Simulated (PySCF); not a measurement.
This PySCF input asks for the spin–spin couplings of GaH2(NCO) (SMILES [H][Ga]([H])[N]=C=O); the geometry comes from PBE0-D3(BJ)/def2-SVP.

```python
import basis_set_exchange as bse
import numpy as np
from pyscf import gto, dft
from pyscf.data import nist
from pyscf.prop import ssc

atoms = """
Ga    0.637612    1.117770   -0.000568
H     2.188570    0.987175    0.044102
H    -0.243372    2.400765   -0.038581
N    -0.280079   -0.463906   -0.016509
C    -0.865354   -1.510118   -0.000952
O    -1.437376   -2.531696    0.012498
"""
names = {"Ga": "pcSseg-1", "H": "pcJ-1", "N": "pcJ-1", "C": "pcJ-1", "O": "pcJ-1"}
basis = {el: gto.basis.parse(bse.get_basis(n, elements=[el], fmt="nwchem")) for el, n in names.items()}
mol = gto.M(atom=atoms, basis=basis, charge=0, verbose=0)
mf = dft.RKS(mol, xc="PBE")
mf.grids.level = 2
mf.grids.alignment = dft.numint.BLKSIZE   # the property module wants whole blocks of grid points
mf.conv_tol = 1e-9
mf.kernel()

sc = ssc.RKS(mf)
sc.with_fcsd = True   # Fermi contact and spin-dipole together
sc.max_cycle_cphf = 60
g = {"C": 1.4048236, "H": 5.58569468, "N": -0.566378, "O": -0.757516}   # nuclear g factors of 13C, 1H, 15N, 17O
sc.nuc_pair = [(i, j) for i in range(mol.natm) for j in range(i + 1, mol.natm)
               if mol.atom_pure_symbol(i) in g and mol.atom_pure_symbol(j) in g]
K = sc.kernel()
unit = nist.HARTREE2J / nist.PLANCK * (0.5 * nist.E_MASS / nist.PROTON_MASS) ** 2
for (i, j), k in zip(sc.nuc_pair, K):
    a, b = mol.atom_pure_symbol(i), mol.atom_pure_symbol(j)
    J = unit * g[a] * g[b] * np.trace(k) / 3
    if abs(J) >= 1:
        print("%s%d %s%d %8.1f Hz" % (a, i, b, j, J))
```

Question: What are the results?

Answer: 
```
H1 H2     71.7 Hz
H1 N3    -14.0 Hz
H1 C4      4.7 Hz
H2 N3    -14.4 Hz
H2 C4      5.1 Hz
N3 C4    -46.9 Hz
C4 O5     22.6 Hz
```

These numbers come from an equivalent density-fitted implementation of the same equations, which agrees with the script to about 0.1 Hz, so last digits may differ.

Size and cost of the density-fitted run: 142 basis functions, 25 s wall time on 1 thread of an x86-64 server CPU, shared host.
